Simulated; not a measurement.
Results of a calculation; reference values are marked as such.
The protactinium ion Pa2+, 89 electrons, occupied as [Rn] 5f2 6d1 (the NIST ground configuration).

Code: a radial shooting solver on a logarithmic mesh with Libxc functionals. Model: Dirac Kohn-Sham, Slater X-alpha with alpha = 0.959, spin-unpolarised, spherical densities, finite nucleus; open shells are shared between the two j in proportion to 2j + 1; Fermi nuclear charge, rms radius 5.6995 fm.

Energy parts (Ry):
total: -54916.5381
kinetic: 66779.4317
electron-nucleus: -140926.6364
Hartree: 20520.3197
exchange: -1289.6531

Orbitals (lengths in bohr, moments of r in powers of bohr):
orbital      occ.  eigenvalue (Ry)   <1/r>
1s1/2           2        -8306.812   120.2
2s1/2           2        -1551.144   30.38
2p1/2           2        -1498.777   30.38
2p3/2           4        -1230.112   22.56
3s1/2           2        -392.4736   11.08
3p1/2           2        -367.9786   11.01
3p3/2           4        -306.0795   8.939
3d3/2           4        -266.1302   8.847
3d5/2           6        -253.4375   8.424
4s1/2           2        -100.8117   4.759
4p1/2           2        -89.64458   4.656
4p3/2           4        -73.50724   3.943
4d3/2           4        -55.37568   3.766
4d5/2           6        -52.37670   3.618
4f5/2           6        -28.47135   3.353
4f7/2           8        -27.68843   3.297
5s1/2           2        -23.29090   2.112
5p1/2           2        -18.93789   2.003
5p3/2           4        -15.12786   1.738
5d3/2           4         -8.67271   1.518
5d5/2           6         -8.10249   1.463
5f5/2    0.857143         -1.46181  0.9456
5f7/2     1.14286         -1.39863  0.9235
6s1/2           2         -4.59635  0.8979
6p1/2           2         -3.31816  0.7996
6p3/2           4         -2.66649  0.6930
6d3/2         0.4         -1.19444  0.4942
6d5/2         0.6         -1.13768  0.4758

The highest occupied level is 6d5/2 at -15.479 eV. The electron density at the nucleus is 5.728e+06 e/bohr^3.

Run time: the calculation behind this took 0.15 s on one thread (processor not recorded).
